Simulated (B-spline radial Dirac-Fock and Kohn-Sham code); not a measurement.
# Core and valence levels of Cf

System: atomic californium in the configuration [Rn] 5f10 7s2; nuclear rms radius 5.8435 fm (A = 251).

These are calculated numbers from a radial B-spline solver; the model is relaxed Dirac-Fock hole states (ΔSCF) with Breit and QED corrections and a finite nucleus. No correlation. Energies are counted from the vacuum level.

All terms are in eV, carry their sign (relaxation lowers the binding energy) and add up to the binding energy; ⟨r⟩ is the mean radius of the orbital in the initial state.

```
  subshell  −ε (Koopmans)  relaxation    Breit      QED  binding energy  ⟨r⟩ (bohr)
    K (1s)       135975.3     -114.12  -599.96  -321.64        134939.6       0.012
   L1 (2s)        26226.1      -69.70   -77.04   -55.53         26023.8       0.051
L2 (2p1/2)        25322.0      -76.02  -127.69    -6.17         25112.1       0.041
L3 (2p3/2)        20050.6      -68.58   -64.49    -7.66         19909.9       0.052
   M1 (3s)         6842.8      -41.47   -15.68   -13.02          6772.7       0.133
M2 (3p1/2)         6430.0      -43.26   -26.34    -1.85          6358.6       0.125
M3 (3p3/2)         5184.0      -39.12   -12.42    -2.11          5130.3       0.145
M4 (3d3/2)         4543.9      -43.10   -11.36     0.86          4490.3       0.125
M5 (3d5/2)         4302.5      -41.79    -7.53     0.27          4253.5       0.130
   N1 (4s)         1854.1      -21.59    -3.75    -3.54          1825.2       0.289
N2 (4p1/2)         1662.9      -21.85    -6.42    -0.42          1634.2       0.286
N3 (4p3/2)         1323.8      -19.64    -2.58    -0.51          1301.1       0.323
N4 (4d3/2)         1022.1      -20.07    -2.01     0.26          1000.2       0.317
N5 (4d5/2)          960.8      -19.45    -1.07     0.11           940.4       0.328
N6 (4f5/2)          563.0      -20.64    -0.16     0.25           542.4       0.313
N7 (4f7/2)          546.4      -20.27     0.26     0.19           526.6       0.318
   O1 (5s)          438.3      -10.51    -0.89    -0.91           426.0       0.594
O2 (5p1/2)          358.4      -10.17    -1.47    -0.08           346.7       0.614
O3 (5p3/2)          273.0       -8.80    -0.49    -0.10           263.6       0.691
O4 (5d3/2)          153.5       -7.82    -0.27     0.08           145.5       0.763
O5 (5d5/2)          140.4       -7.39    -0.08     0.05           133.0       0.790
 O6,7 (5f)          11.00       -4.42     0.11     0.05            6.73       1.192
   P1 (6s)          67.48       -3.03    -0.16    -0.17           64.12       1.326
P2 (6p1/2)          41.61       -2.71    -0.23     0.00           38.67       1.470
P3 (6p3/2)          27.27       -1.96    -0.05     0.00           25.27       1.747
   Q1 (7s)           5.41       -0.20    -0.01    -0.01            5.19       4.237
```

For the deepest level, K (1s), the Breit terms make up -0.445 % of the binding energy, QED -0.238 % and orbital relaxation -0.085 %.

Spin-orbit splittings: 2p 5202.2 eV, 3p 1228.2 eV, 3d 236.8 eV, 4p 333.1 eV, 4d 59.80 eV, 4f 15.85 eV, 5p 83.05 eV, 5d 12.52 eV.

Going to the tabulated ground configuration of the next ion removes an electron from Q1 (7s), computed at 5.19 eV. NIST lists 6.281878 eV as the ionisation energy of this species (measured), +1.09 eV from the computed value. Where a p, d or f shell is open in either ion the computed value averages over both j values and all terms, while the table refers to the lowest levels; that difference holds spin-orbit splitting (largest in heavy or highly charged ions), term energies where several electrons share open shells, and correlation, and it can reach 10 % or more.
